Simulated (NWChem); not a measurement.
|  | SMILES | formula | geometry optimised at |
|---|---|---|---|
| A | [CH3][Be][SiH3] | CH6BeSi | B3LYP/6-31G* (spherical d) |
| B | NBBr | BNH3Br | PBE0/def2-SVP |
| C | NB(Br)Br | BNH2Br2 | PBE0/def2-SVP |
| D | NB(Cl)Br | BNH2BrCl | PBE0/def2-SVP |

### Question
Rank by static isotropic polarisability, lowest first, as NWChem gives it at B3LYP/def2-SVPD. Flexible species stand in one conformer each, which need not be the lowest.

### Answer
B (46.7 bohr³), D (58.9 bohr³), A (62.5 bohr³), C (66.7 bohr³)
